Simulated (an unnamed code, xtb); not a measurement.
PBE against PBE0 for C2H4Ge (SMILES [CH]1=[CH][GeH2]1), multiplicity 1. Each level is taken at its own relaxed geometries (xtb for GFN2-xTB; the unnamed code for the rest; where no basis is named, def2-TZVP; correlated levels with the program's default frozen cores; DFT functionals carry a dispersion term only where D3 is named).

The structure compared is the lowest at PBE0 among those that both levels reach and that pass the checks made (modes over 15 cm⁻¹, clear bonding, no singlet with degenerate open orbitals and, where defined, T1 under 0.022 for singlets or 0.03 for open shells and <S²> within 0.1 of the pure value). Its geometry at PBE:

```xyz
7

C     -0.7110    -0.7594     0.0140
C     -0.6211     0.3330     0.7652
Ge     0.8418     0.2692    -0.4926
H     -1.3766    -1.6187    -0.0851
H     -1.1773     0.8014     1.5792
H      2.2408    -0.1699    -0.0212
H      0.8033     1.1444    -1.7594
```
Charge 0, spin multiplicity 1.

```json
[
 {"quantity": "C2v saddle (mode on H atoms) above the C2v minimum (kcal/mol)", "GFN2-xTB": "-", "PBE": "55.3", "PBE0": "___", "MP2": "59.4"},
 {"quantity": "mean C–C bond (Å)", "GFN2-xTB": "1.339", "PBE": "1.329", "PBE0": "___", "MP2": "1.332"},
 {"quantity": "mean C–Ge bond (Å)", "GFN2-xTB": "1.903", "PBE": "1.930", "PBE0": "___", "MP2": "1.913"},
 {"quantity": "mean C–H bond (Å)", "GFN2-xTB": "1.076", "PBE": "1.091", "PBE0": "___", "MP2": "1.083"},
 {"quantity": "mean Ge–H bond (Å)", "GFN2-xTB": "1.491", "PBE": "1.540", "PBE0": "___", "MP2": "1.520"},
 {"quantity": "highest mode (cm⁻¹)", "GFN2-xTB": "3056", "PBE": "3118", "PBE0": "___", "MP2": "3235"},
 {"quantity": "harmonic zero-point energy (kcal/mol)", "GFN2-xTB": "26.38", "PBE": "27.07", "PBE0": "___", "MP2": "28.41"}
]
```

Question: Estimate the withheld PBE0 values from the levels shown.

Answer: 
- C2v saddle (mode on H atoms) above the C2v minimum (kcal/mol), PBE0: 57.0
- mean C–C bond (Å), PBE0: 1.320
- mean C–Ge bond (Å), PBE0: 1.911
- mean C–H bond (Å), PBE0: 1.084
- mean Ge–H bond (Å), PBE0: 1.530
- highest mode (cm⁻¹), PBE0: 3214
- harmonic zero-point energy (kcal/mol), PBE0: 28.15

PBE − PBE0: C2v saddle (mode on H atoms) above the C2v minimum (kcal/mol) -1.6; mean C–C bond (Å) +0.009; mean C–Ge bond (Å) +0.019; mean C–H bond (Å) +0.008; mean Ge–H bond (Å) +0.010; highest mode (cm⁻¹) -96; harmonic zero-point energy (kcal/mol) -1.08.

A dash: that level gave no like point that passes the checks.

Energy differences are electronic, without zero-point terms. The ab initio and DFT runs are restricted. MP2 started from a stationary point reached with PBE0/def2-TZVP. Only some starts were tried; other isomers or loose complexes may lie lower. Modes are matched by rank, not by symmetry. 

PBE0 is itself an approximate functional, so these are differences between two approximations. Differences are taken before rounding.
The multiplicity was held at 1; other spin states were not compared, and one may lie lower.
Bonds are judged by distance (1.2 times the sum of covalent radii, 1.32 for bridging hydrogen, 1.5 where pieces are held stiffly; atoms across a flat four-ring of two O, N, S or halogen bridges, and doubly bridged s-block atoms, are not joined).
